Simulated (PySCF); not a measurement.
Question: Give a PBE0-D3(BJ)/def2-SVP geometry of `C[C@@H](O[C@H](C)C(F)(F)F)C(=O)O`.

Answer: 
```
atom  x, y, z in Å
C1     1.977    0.168    1.677
C2     1.055   -0.416    0.626
O3     0.101    0.554    0.284
C4    -1.116    0.113   -0.252
C5    -1.585    1.116   -1.281
C6    -2.127   -0.048    0.879
F7    -3.291   -0.511    0.409
F8    -2.368    1.100    1.505
F9    -1.689   -0.921    1.797
C10    1.858   -0.910   -0.573
O11    2.852   -1.578   -0.473
O12    1.331   -0.558   -1.751
H13    2.408    1.111    1.311
H14    1.408    0.375    2.593
H15    2.789   -0.536    1.897
H16    0.568   -1.319    1.042
H17   -1.016   -0.883   -0.718
H18   -1.664    2.110   -0.820
H19   -0.845    1.159   -2.090
H20   -2.562    0.833   -1.694
H21    1.904   -0.947   -2.431
```

Any rigid rotation of these coordinates is as good. Atoms count from 1 in this order. O3 (ether oxygen) is bent (angle 117.8°). Of the pairs four or more bonds apart, F9···H16 is among the closest relative to their van der Waals radii: 2.41 Å, 90 % of the sum of Bondi's values. The C–O distances run from 1.202 Å (C10=O11, drawn double) to 1.402 Å (C2–O3, drawn single), a spread of 0.200 Å.

Bonds between heavy atoms (Å): C1–C2 1.515, C2–O3 1.402, O3–C4 1.401, C4–C5 1.512, C4–C6 1.525, C6–F7 1.338, C6–F8 1.330, C6–F9 1.340, C2–C10 1.525, C10=O11 1.202, C10–O12 1.338.

Level of theory: PySCF, PBE0-D3(BJ)/def2-SVP geometry optimisation, gas phase.

Point group: C1 (no symmetry element, even within 0.4 Å). Whether it is a minimum is left open (no frequencies). One conformer, not necessarily the lowest (C1–C2–O3–C4 -156°, C2–O3–C4–C5 -145°, C1–C2–C10–O11 46°, C2–C10–O12–H -178°).

Time: 3.0 min wall. Hardware: one thread, Arm Neoverse V1, on a shared host. These figures are those of the optimisation.
